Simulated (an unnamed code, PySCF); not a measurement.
In(H)2(Me)(PH3) (CH8InP), SMILES P.[CH3][InH2] (of its parts, which are bonded in the computed structure), neutral, multiplicity 1. Atoms are numbered in the order given.

```xyz
11

In    -0.5664    -0.2478     0.6189
H      0.0875    -1.6248     1.4775
H     -2.0727    -0.4309    -0.2522
C      0.1968     1.7647     1.0539
H     -0.3079     2.1607     1.9494
H     -0.0027     2.4521     0.2180
H      1.2787     1.7424     1.2538
P      1.0870    -0.6515    -1.7282
H      2.5024    -0.6100    -1.6077
H      0.9794     0.2457    -2.8250
H      1.0092    -1.8562    -2.4777
```
Charge 0, spin multiplicity 1.

Geometry: B3LYP-D3(BJ)/def2-SVP. The structure was generated by enumeration; whether it is a known compound was not checked. The def2 effective core potentials stand for the cores of In; spin–orbit coupling is left out.

Two levels are set side by side: PBE-D3(BJ)/def2-SVP (unnamed code) and B3LYP-D3(BJ)/def2-SVP (unnamed code). Each level has its own optimised geometry; the coordinates shown are those of the second. Frequencies come from the Hessian of PySCF at each geometry. Differences are taken from unrounded values.

```csv
quantity,B3LYP-D3(BJ)
mean bond length (Å),1.616
bond In1–C4 (Å),2.196
bond In1–P8 (Å),2.899
bond In1–H2 (Å),1.750
bond In1–H3 (Å),1.750
bond C4–H5 (Å),1.102
bond C4–H6 (Å),1.100
bond C4–H7 (Å),1.100
bond P8–H9 (Å),1.421
bond P8–H10 (Å),1.421
bond P8–H11 (Å),1.421
highest harmonic wavenumber (cm⁻¹),3138
mean harmonic wavenumber (cm⁻¹),1179
zero-point energy (kcal/mol),45.49
```

What does PBE-D3(BJ) give, and how far is it from B3LYP-D3(BJ)? (The exact figures need the calculation; the answer reports its results.)


```csv
quantity,PBE-D3(BJ),PBE-D3(BJ) minus B3LYP-D3(BJ)
mean bond length (Å),1.618,0.002
bond In1–C4 (Å),2.195,0.000
bond In1–P8 (Å),2.854,-0.045
bond In1–H2 (Å),1.757,0.007
bond In1–H3 (Å),1.757,0.007
bond C4–H5 (Å),1.109,0.007
bond C4–H6 (Å),1.107,0.007
bond C4–H7 (Å),1.107,0.007
bond P8–H9 (Å),1.433,0.011
bond P8–H10 (Å),1.433,0.011
bond P8–H11 (Å),1.432,0.011
highest harmonic wavenumber (cm⁻¹),3094,-43
mean harmonic wavenumber (cm⁻¹),1149,-30
zero-point energy (kcal/mol),44.34,-1.15
```
